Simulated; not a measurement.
Reactions of `[BH2][AlH][OH]`.

Isolated molecules relaxed with PBE0-D4/def2-TZVP; ΔE leaves out vibrations. CCSD(T)/CBS is the MP2 limit (def2-TZVPP, def2-QZVPP) plus CCSD(T) − MP2 in def2-TZVPP, frozen cores. This one scheme is used for every species. Functionals use def2-TZVPP. Scalar relativity is left out up to krypton. Each species was taken in one conformer, which may not be the lowest.

```csv
reaction,CCSD(T)/CBS(def2) (kcal/mol)
`[BH2][AlH][OH]` + `C[SiH2]C(N)F` → `N[CH](F)[AlH][OH]` + `B[SiH2]C`,0.0
`[BH2][AlH][OH]` + `C[SiH](C)[AlH2]` → `B[SiH](C)C` + `[OH][AlH][AlH2]`,?
`[BH2][AlH][OH]` + `CN[SiH3]` → `[BH2][AlH][N](C)[SiH3]` + H₂O,?
`[BH2][AlH][OH]` + CH₃OH → `[BH2][AlH][O]C` + H₂O,0.8
`[BH2][AlH][OH]` + `CC(C)N` → `C[CH](C)[AlH][OH]` + `BN`,-51.8
`[BH2][AlH][OH]` + `C[S][Zn][SH]` → `[BH2][AlH][S]C` + `[OH][Zn][SH]`,16.9
`[BH2][AlH][OH]` + `CC#CS` → `BC` + `[OH][AlH][C]#CS`,?
`[BH2][AlH][OH]` + `CCN` → `BNCC` + `[OH][AlH2]`,-45.1
`[BH2][AlH][OH]` + `N#COCF` → `[OH][AlH][CH2]F` + `BOC#N`,-45.6
`[BH2][AlH][OH]` + `OCF` → `[OH][AlH][O]CF` + BH₃,-40.9
```

Question: Fill in the missing values. (An estimate is asked.)

Answer: The calculation gave: `[BH2][AlH][OH]` + `C[SiH](C)[AlH2]` → `B[SiH](C)C` + `[OH][AlH][AlH2]`: -3.4 kcal/mol; `[BH2][AlH][OH]` + `CN[SiH3]` → `[BH2][AlH][N](C)[SiH3]` + H₂O: +8.5 kcal/mol; `[BH2][AlH][OH]` + `CC#CS` → `BC` + `[OH][AlH][C]#CS`: -31.5 kcal/mol.

Largest T1 diagnostic: 0.016, for `[OH][Zn][SH]`.

Wall-clock times of runs on species here (3 to 14 atoms): PBE0-D4/def2-TZVPP single point (30 runs), 0.2 to 5.5 s each; PBE0-D4/def2-TZVP vibrational analysis (25 runs), 0.8 s to 3.6 min each. They ran on 2 to 4 threads of various AMD EPYC, Arm Neoverse and Intel Xeon processors (where recorded). Some hosts were shared, so the times are rough. The program was a development build.
